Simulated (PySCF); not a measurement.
**Ions at one geometry of [Y(MeCN)]3+**

PySCF 2.14.0, RKS PBE0, Y def2-SVP with ECP28, N def2-SVP, C def2-SVP, H def2-SVP; non-relativistic Hamiltonian with scalar-relativistic core potentials where named; density fitting; no spin-orbit coupling; singlets restricted, open shells unrestricted. The geometry is relaxed for charge +3, singlet, vacuum:

```xyz
7

Y     0.0000    0.0000   -0.8748
N     0.0000    0.0000    1.2182
C     0.0000    0.0000    2.4091
C    -0.0001    0.0000    3.8051
H    -1.0506    0.0000    4.1884
H     0.5252   -0.9098    4.1885
H     0.5252    0.9098    4.1885
```

Energies count from the relaxed state; an electron taken off or put on is at rest in vacuum. Charges and spins are Mulliken's.

```tsv
state	energy (eV)	spin squared	charge on Y1 (e)	spin on Y1 (e)	dipole about the centre of mass (D)
charge +3, singlet, vacuum	0.00	0.00	2.26	0.00	0.93
charge +2, doublet, vacuum	-16.56	0.75	1.53	1.01	1.46
```

**Question.** What does the state charge +4, doublet, vacuum give?

**Answer.** energy (eV) 26.79, spin squared 0.78, charge on Y1 (e) 2.51, spin on Y1 (e) 0.00, dipole about the centre of mass (D) 11.15.

With an electron taken off (doublet) the charges change, summed by element, by Y +0.25 e, N +0.17 e, C +0.23 e, H +0.35 e. The vertical ionisation energy is 26.79 eV, against −ε(HOMO) = 24.46 eV of the relaxed state. The level lies 2.3 eV too high, as is usual for semilocal functionals and global hybrids, which keep a self-interaction error.

With an electron put on (doublet) the charges change, summed by element, by Y -0.74 e, N -0.00 e, C -0.11 e, H -0.15 e. The vertical electron affinity is 16.56 eV, against −ε(LUMO) = 18.98 eV of the relaxed state.

Open shells may have lower solutions than those found.

Run times: 5 timed runs behind this (inputs of 7 atoms) took 1.9 to 31 s of wall time each (median 8.8 s), on 2 threads of Intel Xeon Platinum 8488C (Sapphire Rapids). The hosts were shared, so the times are rough.
